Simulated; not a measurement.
All-electron atom: At80+ in [He] 2s2 2p1. All-electron calculation, Dirac Kohn-Sham, LB94 model potential, spin-unpolarised, spherical densities, finite nucleus; open shells fill j = l - 1/2 first; Fermi nuclear charge, rms radius 5.5391 fm. Program: a radial shooting solver on a logarithmic mesh with Libxc functionals.

Normalised radial functions P(r) = r R(r) (large component), r in bohr:

r	1s1/2	2s1/2
0.001905	3.6328	1.4546
0.002114	3.8730	1.5445
0.002346	4.1211	1.6357
0.002603	4.3756	1.7273
0.002911	4.6548	1.8250
0.00323	4.9163	1.9131
0.003585	5.1771	1.9970
0.003977	5.4338	2.0744
0.004449	5.7012	2.1476
0.004936	5.9362	2.2029
0.005477	6.1531	2.2426
0.006078	6.3459	2.2628
0.006744	6.5086	2.2592
0.007543	6.6423	2.2236
0.00837	6.7209	2.1557
0.009287	6.7486	2.0494
0.01031	6.7192	1.8996
0.01153	6.6175	1.6847
0.01279	6.4539	1.4314
0.01419	6.2213	1.1237
0.01575	5.9199	0.7610
0.01761	5.5221	0.3104
0.01954	5.0912	-0.1588
0.02169	4.6111	-0.6690
0.02406	4.0946	-1.2084
0.02691	3.5154	-1.8037
0.02986	2.9748	-2.3488
0.03314	2.4500	-2.8630
0.03677	1.9579	-3.3209
0.04113	1.4814	-3.7217
0.04563	1.1001	-3.9828
0.05063	0.7839	-4.1174
0.05618	0.5335	-4.1137
0.06234	0.3450	-3.9698
0.06973	0.2026	-3.6692
0.07737	0.1157	-3.2776
0.08585	0.0616	-2.8102
0.09526	0.0304	-2.3050
0.1066	0.0129	-1.7641
0.1182	0.0052	-1.3028
0.1312	0.0019	-0.9077
0.1456	0.0006	-0.5934
0.1628	0.0002	-0.3469
0.1807	0.0000	-0.1943
0.2005	0.0000	-0.0999
0.2224	0.0000	-0.0466
0.2488	0.0000	-0.0182
0.2761	0.0000	-0.0068
0.3063	0.0000	-0.0022
0.3399	0.0000	-0.0006
0.3802	0.0000	-0.0001
0.4218	0.0000	0.0000
0.4681	0.0000	0.0000

1s1/2: eigenvalue -106338 eV, 0 radial nodes, <r> = 0.0152 bohr, 90 % of the charge inside 0.0280 bohr. 2s1/2: eigenvalue -26385 eV, 1 radial node at r = 0.0189 bohr, <r> = 0.0614 bohr, 90 % of the charge inside 0.0962 bohr.

Time and hardware: the calculation behind this took 0.08 s (wall time) on one thread (processor not recorded).
